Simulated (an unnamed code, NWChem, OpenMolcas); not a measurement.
Worked example: LiBr + CHF3 → LiH + CBrF3

Gas-phase species: LiBr, singlet; CHF3 (trifluoromethane) `FC(F)F`, singlet; LiH, singlet; CBrF3 (bromofluoroform) `FC(F)(F)Br`, singlet. The partners trade Br for H: Li–Br and C–H bonds give way to Li–H and C–Br.

Shapes, held fixed at every level: PBE0-D4/def2-TZVP; LiH at the measured bond length. Programs: unnamed code, NWChem 7.3.0, OpenMolcas 26.06. A level may come from different programs for different species; with the same settings they agree closely. Electronic energies: no zero-point or thermal term.

At B3LYP/6-31G* (spherical functions); 1 Eh = 2625.50 kJ/mol:

| species | energy (Eh) |
| --- | --- |
| LiBr | -2581.476641 |
| CHF3 | -338.222098 |
| LiH | -8.081802 |
| CBrF3 | -2911.488276 |

**Question.** Work out ΔE of the reaction at this level.

**Answer.** 
1. Products less reactants: (-8.081802) + (-2911.488276) − [(-2581.476641) + (-338.222098)] = 0.128661 Eh = +337.8 kJ/mol.

Other levels give +323.3 (HF/STO-3G) to +404.3 kJ/mol (HF/3-21G). No measured value is set beside it here. Relativity is left out for Br.

The unnamed code was a development build.
